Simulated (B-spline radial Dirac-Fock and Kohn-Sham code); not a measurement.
Form factor and incoherent scattering function of Es⁷⁺

System: the Es⁷⁺ ion, configuration [Rn] 5f6.

Level of theory: Dirac-Fock orbitals of the configuration average with a finite nucleus; a radial atomic solver. f₀ is the Fourier transform of the spherical electron density, S the Waller-Hartree incoherent function, and s = sin θ/λ. The electron scattering factor follows from the Mott-Bethe formula f_e = 0.023934 Å⁻¹·(Z − f₀)/s².

```
s (Å⁻¹)      f₀       S  f_e (Å)
      0  92.000   0.000        –
   0.05  91.330   0.654   73.431
    0.1  89.400   2.428   22.977
   0.15  86.431   4.887   13.370
    0.2  82.733   7.596    9.733
   0.25  78.635  10.298    7.799
    0.3  74.430  12.911    6.534
   0.35  70.338  15.428    5.600
    0.4  66.495  17.838    4.862
   0.45  62.964  20.116    4.259
    0.5  59.752  22.245    3.757
    0.6  54.183  26.109    2.980
    0.7  49.505  29.639    2.418
    0.8  45.479  32.963    2.002
    0.9  41.962  36.088    1.685
      1  38.863  39.004    1.439
    1.1  36.115  41.716    1.244
    1.2  33.653  44.216    1.086
    1.4  29.374  48.538    0.850
    1.6  25.729  52.050    0.685
    1.8  22.616  55.019    0.564
      2  20.026  57.672    0.473
    2.5  15.670  63.507    0.319
      3  13.310  68.401    0.228
    3.5  11.637  72.270    0.171
      4  10.088  75.207    0.133
      5   7.418  79.292    0.088
      6   5.777  82.097    0.062
```

f₀ starts at the number of electrons, 92, and has fallen to half at s ≈ 0.79 Å⁻¹. The sum of ⟨r²⟩ over the electrons is 36.75 bohr². For an ion f_e diverges as s goes to zero, because of the net charge.

Values without a named source are computed, but for edge energies of neutral atoms, which are taken from tables.
